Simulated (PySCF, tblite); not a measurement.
Isomers of [C6H6P]- (charge -1), one GFN2-xTB conformer each. Single-point energies are computed at PBE0/pcSseg-1 (PySCF, gas phase, no added dispersion term), electronic only.

Question: Rank them by PBE0/pcSseg-1 energy, lowest first (kJ/mol).
A. `[CH2:1]=[CH:2][c:3]1[cH:4][cH:5][cH:6][p-:7]1` (charge -1) with C1–C2–C3–C4 180°
B. `[PH-:1][c:2]1[cH:3][cH:4][cH:5][cH:6][cH:7]1` (charge -1) with H–P1–C2–C3 180°

Answer: B (0.0), A (16.9).

Neighbours under 21 kJ/mol apart ([PH-]c1ccccc1 and C=Cc1ccc[p-]1) can change places with a better method, another conformer or zero-point energy. GFN2-xTB itself gives, in the same order: 0.0, 54.0. Both levels put the same isomer lowest.

Question: What happens when harmonic zero-point energies from GFN2-xTB frequencies are added?

Answer: 
| SMILES | ZPE (kJ/mol) | electronic (kJ/mol) | with ZPE (kJ/mol) |
| --- | --- | --- | --- |
| [PH-]c1ccccc1 | 249.1 | 0.0 | 0.0 |
| C=Cc1ccc[p-]1 | 249.6 | 16.9 | 17.4 |

The zero-point energies span 0.5 kJ/mol. The order is unchanged.

Wall-clock times with 13 atoms in the input: PBE0/pcSseg-1 NMR shielding in PySCF (2 runs), 19 s each. They ran on one thread of Arm Neoverse V1 or Intel Xeon Platinum 8488C. The hosts were shared with other jobs.
